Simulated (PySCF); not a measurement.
F₂O₂W, charge -1, doublet, geometry from GFN2-xTB (such geometries of metal compounds can be far from the true shape) (the multiplicity is a formal guess) (core potentials on W) (a gas-phase anion, which may not be bound at this level).

PySCF was given this input:
```python
from pyscf import gto, scf, dft

mol = gto.Mole()
mol.atom = '''
    W     0.124372   -0.026689    0.042043
    O     1.374432   -0.372679   -1.059240
    O     0.515292   -0.032840    1.698040
    F    -1.069149    1.506489   -0.518813
    F    -1.633223   -0.926582   -0.394692
'''
mol.basis = 'def2-svp'
mol.ecp = {'W': 'def2-svp'}
mol.charge = -1
mol.spin = 1
mol.verbose = 4
mol.build()

mf = dft.ROKS(mol)
mf.xc = 'r2scan'
mf.kernel()
```

Question: What does this run give for the number of basis functions, <S^2>, Mulliken (on the basis functions themselves) charges in atom order, total energy, nuclear repulsion energy?

Answer: 
| Property | Value |
|---|---|
| number of basis functions | 88 |
| <S^2> | 0.750 |
| Mulliken (on the basis functions themselves) charges in atom order | W1 0.81, O2 -0.46, O3 -0.46, F4 -0.45, F5 -0.45 |
| total energy | -417.0973 Eh |
| nuclear repulsion energy | 213.0899 Eh |

A gas-phase anion may not be bound at this level; its values then depend on the basis.

These values belong to the state on which the SCF converged, which isn't shown to be the lowest.
